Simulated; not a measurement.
Reaction (atomization): `[CH3][GeH2][C]#N` → 2 C• + Ge• + 5 H• + N•

Computed with an electronic-structure code on PBE0-D4/def2-TZVP structures; ΔE is electronic, products minus reactants. CBS: MP2 limit from def2 TZ/QZ plus the TZ coupled-cluster correction, frozen cores. This one scheme is used for every species, atoms too. Functionals use def2-TZVPP. B3LYP here is the variant with VWN-RPA as its local correlation; programs differ in this. HSE06 is defined as in plane-wave codes. Open shells (•) are unrestricted, without spin–orbit coupling. Spin–orbit coupling would lower the free atoms: a little for C; clearly for Ge. Bonds to Ge are less sure, by a few kJ/mol each and by 10 to 20 or more in all where they break to atoms, as the def2 sets lack core-valence functions. Scalar relativity is left out up to krypton.

`[CH3][GeH2][C]#N`:

Cartesian coordinates in Å:
```
C -0.271 0.119 1.279
Ge -0.063 0.497 -0.613
C 0.643 -1.094 -1.451
N 1.064 -2.056 -1.925
H -0.957 -0.717 1.419
H -0.672 0.996 1.789
H 0.694 -0.137 1.716
H 0.956 1.606 -0.895
H -1.393 0.786 -1.318
```

```tsv
level	ΔE (kJ/mol)	difference from CCSD(T)/CBS
LDA (SPW92)	3825.0	456.3
PBE-D4	3429.8	61.1
revPBE-D4	3346.0	-22.7
BLYP-D4	3367.1	-1.6
r2SCAN-D4	3355.2	-13.5
B97M-V	3374.8	6.1
PBE0-D4	3358.1	-10.6
B3LYP-D4	3360.7	-8.0
r2SCAN0-D4	3293.9	-74.8
HSE06-D4	3359.7	-9.0
BHLYP-D4	3253.0	-115.7
CAM-B3LYP-D4	3371.9	3.2
ωB97X-V	3377.2	8.5
B2PLYP	3341.5	-27.2
PBE-QIDH	3341.3	-27.4
PBE	3414.6	45.9
revPBE	3301.0	-67.7
BLYP	3333.9	-34.8
r2SCAN	3351.5	-17.2
PBE0	3345.2	-23.5
B3LYP	3336.2	-32.5
r2SCANh	3326.1	-42.6
r2SCAN0	3289.5	-79.2
BHLYP	3233.8	-134.9
CAM-B3LYP	3358.8	-9.9
LC-ωPBE	3346.9	-21.8
HF/def2-SVP	2405.6	-963.1
MP2/def2-SVP	3228.3	-140.4
CCSD/def2-SVP	3143.4	-225.3
HF/def2-TZVPP	2389.0	-979.7
MP2/def2-TZVPP	3345.8	-22.9
SCS-MP2/def2-TZVPP	3345.3	-23.4
CCSD/def2-TZVPP	3236.8	-131.9
CCSD(T)/def2-TZVPP	3295.5	-73.2
HF/def2-QZVPP	2390.6	-978.1
MP2/def2-QZVPP	3388.4	19.7
SCS-MP2/def2-QZVPP	3397.5	28.8
HF/CBS(def2)	2391.0	-977.7
MP2/CBS(def2)	3419.0	50.3
CCSD/CBS(def2)	3309.9	-58.8
CCSD(T)/CBS	3368.7	0
```

Largest T1 diagnostic among the species: 0.012.

The D4 term adds +24.5 kJ/mol with B3LYP and +12.9 kJ/mol with PBE0; it sums over pairs of atoms, weighted by their polarisabilities, and B3LYP, whose exchange is more repulsive, gets the larger term. From r2SCAN to r2SCAN0 (25 % exact exchange), in def2-TZVPP and without D4, ΔE moves by −62.0 kJ/mol: exact exchange takes away binding that semilocal exchange gives to molecules. In def2-TZVPP, CCSD(T) changes the Hartree–Fock value by +906.6 kJ/mol (the triples alone add +58.8 kJ/mol) and MP2 changes it by +956.9 kJ/mol; breaking electron pairs costs correlation energy, which Hartree–Fock lacks.

For atomizations the MP2-based limit and the directly extrapolated one differ by several kJ/mol either way, and by 10 to 25 for some Ge, Se and Sn compounds, so smaller differences from it don't rank the levels.

Wall-clock times of runs on species here (9 atoms): revPBE-D4/def2-TZVPP single point, 2.6 s; PBE0-D4/def2-TZVPP single point, 4.7 s; r2SCAN-D4/def2-TZVPP single point, 6 s; B3LYP-D4/def2-TZVPP single point, 8.1 s; PBE0-D4/def2-TZVP relaxation, 23 s; PBE0-D4/def2-TZVP vibrational analysis, 4.5 min. They ran on 2 threads (processor not recorded). The program was a development build.
